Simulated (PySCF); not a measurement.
The PySCF input:
```python
from pyscf import gto, scf, dft

mol = gto.Mole()
mol.atom = '''
    Si   -0.00000000   -0.00000000   -0.51650348
    C     0.00000000    0.00000000    1.20517479
'''
mol.basis = 'sto-3g'
mol.spin = 2
mol.verbose = 4
mol.build()

mf = dft.UKS(mol)
mf.xc = 'wb97x'
mf.grids.atom_grid = (99, 590)
mf.grids.prune = None
mf.kernel()
```

**Question.** What is the computed Mulliken (on the basis functions themselves) charges in atom order (WB97X/STO-3G in PySCF)?

**Answer.** Si1 0.28, C2 -0.28

**Question.** Give the nuclear repulsion energy, which depends only on the nuclear charges and the geometry.

**Answer.** 25.8183 Eh

The Mulliken charges belong to the state on which the SCF converged, which isn't shown to be the lowest.
